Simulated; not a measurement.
Reactions of `C[S][GaH2]`.

Program: an electronic-structure code. Geometries: PBE0-D4/def2-TZVP. ΔE: electronic, gas phase. CCSD(T)/CBS adds triple-zeta CCSD(T) − MP2 to the extrapolated MP2 energy (def2 sets, frozen cores). This one scheme is used for every species. def2 core potentials past Kr. For Ga, Sb, Sn outer-core shells are correlated without core-valence functions, which leaves a few kJ/mol of doubt a bond. Scalar relativity is left out up to krypton. One conformer a species, not always the lowest. Close contacts that the SMILES don't draw, and that count in the energies: Ga···Cl 2.78 Å in `Cl[SiH2][CH2][GaH2]`.

Problem. Order these by ΔE at CCSD(T)/CBS, lowest first. (Estimate.)
A. `C[S][GaH2]` + `O=C=[N][SnH2][Cl]` → `C[S][GaH][Cl]` + `O=C=[N][SnH3]`
B. `C[S][GaH2]` + `[SiH3]C[SiH2]Cl` → `Cl[SiH2][CH2][GaH2]` + `CS[SiH3]`
C. `C[S][GaH2]` + `PP` → `P[PH][GaH2]` + CH₃SH
D. `C[S][GaH2]` + `[OH][SbH2]` → `[GaH2][O][SbH2]` + CH₃SH
E. `C[S][GaH2]` + `BN` → `B[NH][GaH2]` + CH₃SH
F. `C[S][GaH2]` + H–F → `[F][GaH2]` + CH₃SH
G. `C[S][GaH2]` → `[CH3][GaH][SH]`

Solution. G (-0.59 eV), A (-0.33 eV), F (+0.08 eV), D (+0.22 eV), B (+0.35 eV), C (+0.48 eV), E (+0.59 eV).

Largest T1 diagnostic: 0.016, for `[GaH2][O][SbH2]`.

Wall times of runs on species here (2 to 11 atoms): PBE0-D4/def2-TZVP relaxation (17 runs), 0.76 s to 2 min each; PBE0-D4/def2-TZVP vibrational analysis (15 runs), 1.2 s to 3.5 min each. They ran on 2 to 4 threads of various Arm Neoverse and Intel Xeon processors (where recorded). Some hosts were shared, and the program was a development build.
